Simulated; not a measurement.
The same path of FH + H4O3Si (10 atoms, charge 0, multiplicity 1) was run twice with different band settings. Lost on the way: Si1–H2, F9–H10. Made: Si1–F9, H2–H10.

These are results of an electronic-structure code, RKS r2SCAN-D4/def2-SVP, not measurements.

Relaxed end points:

```xyz
10
Properties=species:S:1:pos:R:3
Si -0.393 -0.285 0.286
H -0.627 -0.358 1.740
O 1.210 0.003 -0.118
H 1.706 -0.766 -0.428
O -1.319 0.954 -0.264
H -1.043 1.390 -1.079
O -0.665 -1.744 -0.454
H -1.516 -2.169 -0.296
F 1.450 2.202 1.148
H 1.633 1.430 0.641
```

```xyz
10
Properties=species:S:1:pos:R:3
Si -0.492 0.112 -0.221
H 2.371 0.462 2.496
O 1.082 0.200 -0.668
H 1.652 -0.528 -0.394
O -1.367 1.158 -1.129
H -1.122 1.225 -2.059
O -0.944 -1.468 -0.308
H -1.785 -1.706 0.099
F -0.722 0.607 1.299
H 1.763 0.595 2.061
```

Common settings: movable images 9; climbing image yes; spring 5.0 eV/Å²; optimiser quadratic models (default); start path through a guess of the saddle point; iteration limit 60; end points relaxed.

| run | force threshold |
| --- | --- |
| 1 | 0.05 eV/Å |
| 2 | 0.5 eV/Å |

Question: What does each run give, and how far can it be trusted?

Answer: Run 1: converged after 26 iterations, highest image 1.202 eV above the first end. Beside the main top the profile has a ripple of under 15 meV (maxima at images 4, 8), which may be a very shallow well or noise. Neighbouring images differ by up to 1.6 eV, so the band resolves the path poorly. A vibrational analysis at the climbing image gives one clearly imaginary mode, 865i cm⁻¹: a first-order saddle point.
Run 2: converged after 14 iterations, highest image 1.237 eV above the first end. The threshold of 0.5 eV/Å is loose, so the images may lie well off the minimum-energy path. Neighbouring images differ by up to 1.5 eV, so the band resolves the path poorly. The order of the point at the top wasn't checked.
The orbitals stay closed-shell, which can raise the energy where a bond breaks towards radicals; this wasn't checked here.

Wall time of the runs: r2SCAN-D4/def2-SVP relaxation (2 runs, 10 atoms), 18 to 47 s each; r2SCAN-D4/def2-SVP vibrational analysis, 53 s; r2SCAN-D4/def2-SVP path search (2 runs, 10 atoms), 3.1 to 5.4 min each. They ran on 4 threads of Intel Xeon Platinum 8259CL (Skylake/Cascade Lake). Launch command: `dft run input.yaml --threads 4 --pin off --max-ram 5120MiB --backend cpu --events-out ev --progress --plain --runs-dir out`. The times give a sense of scale, and aren't a controlled comparison. The hosts were shared, and the program was a development build.
